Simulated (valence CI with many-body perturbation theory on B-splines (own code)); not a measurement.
Results of a calculation; reference values are marked as such.
**Fm86+: magnetic and hyperfine properties of the levels**

Method: relativistic CI+MBPT: four valence electrons over a frozen Dirac-Fock core [Ne], a basis of 11 s, 11 p, 10 d, 8 f, 5 g, 2 h functions for each j, with the one-electron correlation potential Σ1 (screened to all orders), the two-electron term Σ2, the three-electron term Σ3, Breit, model QED; selected single and double excitations, second order for the rest, scaled by the run's own slope (own B-spline code, finite nucleus).

The last digits are not significant, and no measured levels were compared; by estimate large intervals hold to a few tenths of a per cent, small ones and those within an open d or f shell to about a per cent. Among the levels kept, up to 610 cm⁻¹ of a level comes from second order outside the variational space, and about a tenth of that is noise between levels of different J, which matters for small intervals.

A/g_I is the dipole constant over the nuclear g factor μ/I (μ in nuclear magnetons, uniformly magnetised nucleus), B/Q the quadrupole constant per barn. Both hold the static response of the core; the bare values leave it out. Large factors of s and p1/2 electrons are usually good to 5 to 10 %; those of open d and f shells near neutrality can be off by tens of per cent, and small factors of p3/2, d and f electrons come from cancelling terms and can be off by a factor of two or in sign, in half-filled shells by more. B is blank for J = 1/2, where it vanishes, and for nearly pure S terms. Energies count from the lowest level. Levels with J = 0 are left out.

Levels are named by their leading jj configuration (3d3/2^4 stands for four electrons in 3d with j = 3/2), which in mixed levels can hold well under half, so a name can repeat and another be missing. Letters in brackets count levels of one name in rising energy.

| Level | E (eV) | g | A/g_I (MHz) | A/g_I bare | B/Q (MHz/b) | B/Q bare |
| --- | --- | --- | --- | --- | --- | --- |
| (3s^2 3p1/2 3p3/2) J=1 | 1591.7 | 1.477 | -2070000 | -2030000 | 692000 | 685000 |
| (3s^2 3p1/2 3p3/2) J=2 | 1603.9 | 1.140 | 3320000 | 3280000 | 1340000 | 1330000 |
| (3s 3p1/2^2 3p3/2) J=2 | 1875.2 | 1.468 | 7820000 | 7700000 | 1320000 | 1310000 |
| (3s 3p1/2^2 3p3/2) J=1 | 1907.0 | 1.026 | -5450000 | -5350000 | 570000 | 566000 |
| (3s^2 3p1/2 3d3/2) J=2 | 1914.5 | 0.751 | 3210000 | 3180000 | 301000 | 306000 |
| (3s^2 3p1/2 3d3/2) J=1 | 1992.4 | 0.909 | -3730000 | -3650000 | 303000 | 303000 |
| (3s 3p1/2^2 3d3/2) J=1 | 2205.3 | 0.460 | -7090000 | -6950000 | 125000 | 128000 |
| (3s 3p1/2^2 3d3/2) J=2 | 2217.0 | 1.086 | 7740000 | 7620000 | 247000 | 252000 |
| (3s^2 3p1/2 3d5/2) J=2 | 2269.6 | 1.267 | -1680000 | -1650000 | 207000 | 209000 |
| (3s^2 3p1/2 3d5/2) J=3 | 2273.4 | 1.086 | 2010000 | 1980000 | 232000 | 235000 |
| (3s 3p1/2^2 3d5/2) J=3 | 2553.8 | 1.315 | 5110000 | 5040000 | 225000 | 228000 |
| (3s 3p1/2^2 3d5/2) J=2 | 2575.6 | 1.032 | -4850000 | -4750000 | 185000 | 187000 |
| (3s^2 3p3/2^2) J=2 | 3208.5 | 1.304 | 640000 | 635000 | 42700 | 42300 |
| (3s 3p1/2 3p3/2^2) J=2 [a] | 3448.6 | 1.501 | 4250000 | 4190000 | 115000 | 114000 |
| (3s 3p1/2 3p3/2^2) J=3 | 3478.1 | 1.294 | 7000000 | 6890000 | 69100 | 68600 |
| (3s 3p1/2 3p3/2^2) J=2 [b] | 3506.9 | 1.101 | 1230000 | 1220000 | -9690 | -9280 |
| (3s 3p1/2 3p3/2^2) J=1 [a] | 3511.8 | 1.226 | 3740000 | 3690000 | -857000 | -849000 |
| (3s 3p1/2 3p3/2^2) J=1 [b] | 3534.7 | 1.309 | 6980000 | 6870000 | 800000 | 792000 |
| (3s^2 3p3/2 3d3/2) J=3 | 3562.9 | 1.057 | 781000 | 780000 | 1560000 | 1550000 |
| (3s^2 3p3/2 3d3/2) J=1 | 3580.5 | 1.128 | 978000 | 973000 | -720000 | -715000 |
| (3s^2 3p3/2 3d3/2) J=2 | 3583.5 | 1.043 | -390000 | -370000 | -70100 | -69500 |
| (3s 3p1/2 3p3/2 3d3/2) J=2 [a] | 3755.5 | 1.080 | 1650000 | 1630000 | -87800 | -87000 |
| (3s 3p1/2 3p3/2 3d3/2) J=1 [a] | 3765.4 | 1.083 | 2440000 | 2410000 | -623000 | -620000 |
| (3s 3p1/2 3p3/2 3d3/2) J=3 [a] | 3774.1 | 1.098 | 4450000 | 4380000 | 579000 | 576000 |
| (3s 3p1/2 3p3/2 3d3/2) J=4 | 3800.0 | 1.118 | 5520000 | 5440000 | 1510000 | 1500000 |
| (3p1/2^2 3p3/2^2) J=2 | 3800.2 | 1.246 | 3960000 | 3900000 | -65700 | -67000 |
| (3s 3p1/2 3p3/2 3d3/2) J=2 [b] | 3817.7 | 0.900 | 3770000 | 3720000 | -482000 | -476000 |
| (3s 3p1/2 3p3/2 3d3/2) J=3 [b] | 3832.8 | 1.129 | 3750000 | 3700000 | 1060000 | 1050000 |
| (3s 3p1/2 3p3/2 3d3/2) J=1 [b] | 3840.4 | 1.421 | 1.12e+07 | 1.11e+07 | 471000 | 468000 |
| (3s 3p1/2 3p3/2 3d3/2) J=3 [c] | 3843.7 | 1.023 | 1640000 | 1620000 | 1220000 | 1220000 |
| (3s 3p1/2 3p3/2 3d3/2) J=1 [c] | 3845.6 | 0.962 | 1.01e+07 | 9930000 | 279000 | 279000 |
| (3s 3p1/2 3p3/2 3d3/2) J=2 [c] | 3851.5 | 1.246 | 1660000 | 1650000 | 726000 | 717000 |
| (3s^2 3p3/2 3d5/2) J=4 | 3852.8 | 1.225 | 319000 | 322000 | 1660000 | 1650000 |
| (3s^2 3p3/2 3d5/2) J=2 | 3868.8 | 1.197 | 188000 | 194000 | -904000 | -894000 |

Cost: the calculation behind this took 1.8 min of wall time on one thread of Arm Neoverse V2. The host was shared with other jobs.
